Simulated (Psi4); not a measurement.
A dimer, C2H2 ··· F2 (SMILES C#C and FF); the first 4 atoms form monomer A.

```
6

C     -0.5273    -0.2802     0.0399
C      0.5273     0.2801    -0.0400
H     -1.4639    -0.7770     0.1112
H      1.4638     0.7771    -0.1111
F      0.2709     0.5556    -3.0547
F     -0.9604    -0.0970    -2.9647
```

Problem. What interaction energy does SAPT0/jun-cc-pVDZ, frozen core (Psi4) give, and which attractive term is the largest?

Solution. Total 1.08 kcal/mol: electrostatics -1.55, exchange 3.83, induction -0.21, dispersion -0.98. The most attractive term is electrostatics.
